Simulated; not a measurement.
Reactions of C₂H₇NOSi (`CN[SiH2]C=O`).

Program: an electronic-structure code. Geometries: PBE0-D4/def2-TZVP. ΔE: electronic, gas phase. CCSD(T)/CBS is the MP2 limit (def2-TZVPP, def2-QZVPP) plus CCSD(T) − MP2 in def2-TZVPP, frozen cores. This one scheme is used for every species. DFT in def2-TZVPP. B3LYP here is the variant with VWN-RPA as its local correlation; programs differ in this. Elements past krypton have def2 core potentials. For Se, Sn outer-core shells are correlated without core-valence functions, which leaves a few kJ/mol of doubt a bond. Scalar relativity is left out up to krypton. Each species was taken in one conformer, which may not be the lowest.

```json
{"reaction": "`CN[SiH2]C=O` + HCl → `CN[SiH2]Cl` + `C=O`", "CCSD(T)/CBS(def2) (eV)": "?"}
{"reaction": "`CN[SiH2]C=O` + `FC1=CB1` → `O=C[SiH2]F` + `CNC1=CB1`", "CCSD(T)/CBS(def2) (eV)": "-1.68"}
{"reaction": "`CN[SiH2]C=O` + `[Cl][SnH2][SeH]` → `C[Se][SnH2][Cl]` + `N[SiH2]C=O`", "CCSD(T)/CBS(def2) (eV)": "-0.37"}
{"reaction": "`CN[SiH2]C=O` + H₂ → `CN[SiH3]` + `C=O`", "CCSD(T)/CBS(def2) (eV)": "-0.30"}
{"reaction": "`CN[SiH2]C=O` + `OC(F)[SiH3]` → `CN[SiH3]` + `O=COC(F)[SiH3]`", "CCSD(T)/CBS(def2) (eV)": "-0.40"}
{"reaction": "`CN[SiH2]C=O` + `C[Si](O)(S)Cl` → `CN[SiH2]O` + `C[Si](S)(Cl)C=O`", "CCSD(T)/CBS(def2) (eV)": "0.04"}
{"reaction": "`CN[SiH2]C=O` + CH₃NH₂ → `CN[SiH2]NC` + `C=O`", "CCSD(T)/CBS(def2) (eV)": "-0.80"}
{"reaction": "`CN[SiH2]C=O` + `BSCN` → `CN[SiH2]CN` + `BSC=O`", "CCSD(T)/CBS(def2) (eV)": "?"}
{"reaction": "`CN[SiH2]C=O` + `COC(=O)O` → `COC(=O)OC` + `N[SiH2]C=O`", "CCSD(T)/CBS(def2) (eV)": "?"}
{"reaction": "`CN[SiH2]C=O` + `O[SiH2]S` → `O=CS[SiH2]O` + `CN[SiH3]`", "CCSD(T)/CBS(def2) (eV)": "-0.24"}
```

Task: Fill in the missing values. (Estimate.)

Result: Computed: `CN[SiH2]C=O` + HCl → `CN[SiH2]Cl` + `C=O`: -1.32 eV; `CN[SiH2]C=O` + `BSCN` → `CN[SiH2]CN` + `BSC=O`: -0.44 eV; `CN[SiH2]C=O` + `COC(=O)O` → `COC(=O)OC` + `N[SiH2]C=O`: +0.04 eV.

Largest T1 diagnostic: 0.018, for `BSC=O`.

Wall-clock times of runs on species here (2 to 15 atoms): CCSD(T)/def2-QZVPP single point (3 runs), 0.15 to 7 s each on 2 threads; MP2/def2-QZVPP single point (23 runs), 3.1 to 44 s each on 2 to 4 threads; PBE0-D4/def2-TZVP relaxation (26 runs), 0.15 to 92 s each on 2 to 4 threads; PBE0-D4/def2-TZVP vibrational analysis (19 runs), 0.15 s to 3.7 min each on 2 to 4 threads. They ran on various AMD EPYC, Arm Neoverse and Intel Xeon processors (where recorded). Some hosts were shared, so the times are rough. The program was a development build.
